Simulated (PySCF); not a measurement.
Where the electron goes

C5H10F2Si.
Atom-mapped SMILES: `[CH3:1][CH2:2][Si@@H:3]([F:4])[CH2:5]/[CH:6]=[CH:7]/[F:8]` (hydrogens: H9, H10, H11 on C1; H12, H13 on C2; H14 on Si3; H15, H16 on C5; H17 on C6; H18 on C7)

Cartesian coordinates in Å at the GFN2-xTB level; atoms count from 1:
```
atom  x, y, z in Å
C1    -2.8439   -0.0144    0.2373
C2    -1.3878    0.3729   -0.0170
Si3   -0.2605   -1.1285   -0.2886
F4    -0.8147   -1.9377   -1.5793
C5     1.5173   -0.6041   -0.7480
C6     2.1936    0.1349    0.3480
C7     2.4876    1.4196    0.2915
F8     3.0770    2.0604    1.3221
H9    -2.9321   -0.6002    1.1490
H10   -3.4674    0.8721    0.3385
H11   -3.2280   -0.6114   -0.5861
H12   -1.0259    0.9696    0.8217
H13   -1.3474    1.0225   -0.8949
H14   -0.3010   -2.1176    0.7807
H15    2.0891   -1.5035   -0.9795
H16    1.4990    0.0104   -1.6488
H17    2.4364   -0.4223    1.2412
H18    2.2998    2.0835   -0.5396
```

Method used: TDDFT CAM-B3LYP/def2-SVPD, vertical, gas phase, core orbitals frozen in the response in PySCF.

Frontier orbitals with the atoms that hold most of them (Löwdin shares over 4%, at most four atoms; ? is withheld):

```
orbital  ε (eV)                             atoms
 HOMO-3  -11.49   C1 28%, C2 26%, H11 12%, H9 11%
 HOMO-2  -11.08  C5 22%, Si3 19%, H14 15%, C6 11%
 HOMO-1  -10.14                                 ?
   HOMO   -8.53                                 ?
   LUMO    0.95    C7 21%, C6 21%, Si3 14%, C5 8%
 LUMO+1    1.28   C1 17%, Si3 14%, C2 12%, H13 8%
 LUMO+2    1.50    C5 12%, Si3 11%, H15 9%, C6 9%
```

Question: Which atoms hold the HOMO, and with what shares?

Answer: C7 (bonded to C, F and H) 27%; C6 (bonded to 2 C and H) 26%; C5 (bonded to C, Si and 2 H) 14%; F8 (bonded to C) 13%. By element: carbon 67% or more, fluorine 13% or more.

Question: Give the leading atoms of the HOMO-1.

Answer: C2 (bonded to C, Si and 2 H) 32%; Si3 (bonded to 2 C, F and H) 19%; C1 (bonded to C and 3 H) 11%; H14 (bonded to Si) 7%. By element: carbon 43% or more, silicon 19%, hydrogen 7% or more.

Question: How does S1 compare with the orbital gap of 9.47 eV?

Answer: S1 is at 6.55 eV (f = 0.159), 2.93 eV below the gap, made of HOMO→LUMO (93%). 

Question: One configuration dominates each of S1 and S7. Which, and how do the shares of the two leading atoms of either orbital change from the occupied to the empty one?

Answer: 
- S1 (6.55 eV, f 0.159), HOMO→LUMO (93%): C7 27% → 21%, C6 26% → 21%
- S7 (7.95 eV, f 0.0094), HOMO-1→LUMO (70%): C2 32% → at most 9%, Si3 19% → 14%, C7 at most 7% → 21%, C6 at most 7% → 21%

Time: 84 s wall (with the writing of density and orbital grids); peak memory 1.1 GiB. Hardware: an Arm Neoverse V2 with one thread, on a shared host.

One conformer stands for the species.
